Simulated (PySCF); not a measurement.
## 15N shieldings along a series

GIAO PBE0/pcSseg-1 on GFN2-xTB geometries (PySCF 2.14.0 with density-fitted response routines, gas phase, non-relativistic):

| SMILES | Hirshfeld charge (e) of N | σ(N) (ppm) |
| --- | --- | --- |
| CN[C@H]1C=CSC[SiH2]1 | -0.166 | 218.8 |
| CN[Si@@H]1C=CC[SiH2]1 | -0.247 | 252.3 |
| CN[C@H]1C=C[SiH2][SiH2]1 | -0.162 | 208.5 |
| C=C[C@@H]1C=C[C@H](NC)[SiH2]1 | -0.170 | 213.8 |
| CN(C=O)[C@@H]1C=CC[SiH2]1 | -0.039 | 133.6 |

**Question.** Fit σ(N) as a line in the Hirshfeld charge of N. How well does it hold?

**Answer.** σ = 114.4 − 580.2 x, with x in e; correlation -0.99, rms deviation 4.6 ppm, largest 8.1 ppm at `CN[C@H]1C=CSC[SiH2]1`. A charge says how many electrons sit at the atom, not how easily they circulate, so such a line holds only within like compounds.

**Question.** A further member, `CN[C@H]1[SiH2]C=CC[SiH2]1`, has x = -0.168. What does the line predict, and what does the calculation give?

**Answer.** The line gives 211.9 ppm; the calculation 223.4 ppm, a difference of 11.5 ppm, outside the usual scatter of the fit.

Time and hardware: 6 timed runs behind this (PBE0/pcSseg-1 NMR shielding; inputs of 18 to 22 atoms) took 32 s to 2.1 min of wall time each (median 53 s), on one thread of various Arm Neoverse and Intel Xeon processors. The hosts were shared with other jobs.
